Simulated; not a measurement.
All-electron atom: Cf in [Rn] 5f10 7s2.

Method: Dirac Kohn-Sham, LDA (Slater exchange, Perdew-Wang correlation), spin-unpolarised, spherical densities, point nucleus; open shells fill j = l - 1/2 first; computed with a radial shooting solver on a logarithmic mesh with Libxc functionals.

Energy parts (eV):
total: -900507.34
kinetic: 1149908.91
electron-nucleus: -2369032.15
Hartree: 332860.74
exchange-correlation: -14244.85

Orbitals (lengths in bohr, moments of r in powers of bohr):
orbital,occ.,eigenvalue (eV),<1/r>,small-component weight
1s1/2,2,-135355.0,138.9,1.48e-01
2s1/2,2,-25903.86,35.60,3.54e-02
2p1/2,2,-25021.60,35.43,3.55e-02
2p3/2,4,-19753.75,24.52,2.92e-02
3s1/2,2,-6666.532,12.83,1.23e-02
3p1/2,2,-6266.860,12.70,1.22e-02
3p3/2,4,-5032.912,9.804,1.03e-02
3d3/2,4,-4418.545,9.711,1.02e-02
3d5/2,6,-4178.045,9.169,9.79e-03
4s1/2,2,-1757.553,5.500,4.56e-03
4p1/2,2,-1574.625,5.381,4.46e-03
4p3/2,4,-1242.496,4.383,3.73e-03
4d3/2,4,-957.2173,4.212,3.52e-03
4d5/2,6,-897.7034,4.020,3.35e-03
4f5/2,6,-521.4614,3.777,3.01e-03
4f7/2,8,-505.1477,3.706,2.94e-03
5s1/2,2,-400.1983,2.489,1.57e-03
5p1/2,2,-325.8076,2.374,1.46e-03
5p3/2,4,-240.8744,1.992,1.19e-03
5d3/2,4,-133.0810,1.772,9.76e-04
5d5/2,6,-120.4975,1.695,9.16e-04
6s1/2,2,-56.1103,1.032,3.75e-04
6p1/2,2,-34.3231,0.9103,2.96e-04
6p3/2,4,-21.3617,0.7396,2.05e-04
5f5/2,6,-4.8259,1.148,4.57e-04
7s1/2,2,-4.1833,0.3221,3.67e-05
5f7/2,4,-3.2195,1.105,4.28e-04
7p1/2,0,-1.4116,0.2329,1.77e-05
6d3/2,0,-1.2244,0.3814,5.11e-05
6d5/2,0,-0.8110,0.3391,3.96e-05
7p3/2,0,-0.8021,0.1905,1.20e-05

The highest occupied level is 5f7/2 at -3.219 eV. For comparison, the ionisation energy in NIST's Atomic Spectra Database is 6.282 eV (measured). In exact Kohn-Sham theory the highest level is minus the ionisation energy, but local and semilocal functionals leave it too shallow, through self-interaction and a potential that decays too fast; potentials with the right tail come closer. Summed over all electrons, <r^2> = 90.23 bohr^2, which gives a Langevin (diamagnetic) susceptibility term of -71.5 x 10^-6 cm^3/mol. The density falls to 0.001 e/bohr^3 at r = 5.06 bohr.

Beside tabulated values, note that spin-unpolarised runs miss the spin-polarisation part of the exchange energy of open shells.

Timing: the run behind this took 0.33 s of wall time on one thread (processor not recorded).
